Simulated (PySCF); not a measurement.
# Relativistic effects on the NMR shieldings of cis-Sn(NCMe)2F4, C₄H₆F₄N₂Sn

Bonds: Sn1-N2, Sn1-F8, Sn1-N9, Sn1-F15, Sn1-F16, Sn1-F17, N2-C3, C3-C4, N9-C10, C10-C11. C4 carries H5, H6, H7; C11 carries H12, H13, H14.

Calculated values (PySCF 2.14.0): GIAO shieldings, PBE0/pcSseg-1 (x2c-TZVPall-2c with s functions decontracted on Sn), no solvent, finite nuclei, structure from PBE0-D3(BJ)/def2-SVP.

Equivalent atoms are averaged.

Isotropic shieldings, SFX2C-1e:
```
               atoms  σ (ppm)
                 Sn1     3308
              F8/F15    320.2
             F16/F17    281.9
               N2/N9      6.9
              C3/C10     56.5
              C4/C11    182.6
H5/H6/H7/H12/H13/H14    29.11
```

Q: Give the shieldings of the two-component calculation and the changes.

A: 
| atoms | place against the nearest atom past Zn | spin change | σ, full (ppm) |
| --- | --- | --- | --- |
| Sn1 | itself | +892 | 4200 |
| F8/F15 | bonded | +3.4 | 323.6 |
| F16/F17 | bonded | +3.5 | 285.4 |
| N2/N9 | bonded | +0.5 | 7.4 |
| C3/C10 | 2 bonds away | +0.2 | 56.7 |
| C4/C11 | 3 bonds away | +0.5 | 183.1 |
| H5/H6/H7/H12/H13/H14 | 4 bonds away | +0.02 | 29.13 |

Spin change: spin–orbit X2C less spin-free X2C; at a heavy nucleus it also holds the spin-dependent field terms, which shield all compounds of the element alike (a few ppm at F already). Among H and C the largest spin change is at C4/C11 (3 bonds away): shielded by 0.5 ppm, so its chemical shift falls against a spin-free estimate.

Q: How much does spin–orbit coupling lower the total energy, and what happens to the HOMO–LUMO gap?

A: With screened-nuclear spin–orbit coupling the energy falls by 22.5 eV, nearly all of it in the cores of the heavy atoms; the gap stays at 8.22 eV.

Of two timed runs behind this (inputs of 17 atoms), the shorter took 3 min of wall time and the longer 8.5 min, on one thread of Arm Neoverse V1. The hosts were shared with other jobs, which can slow a run.
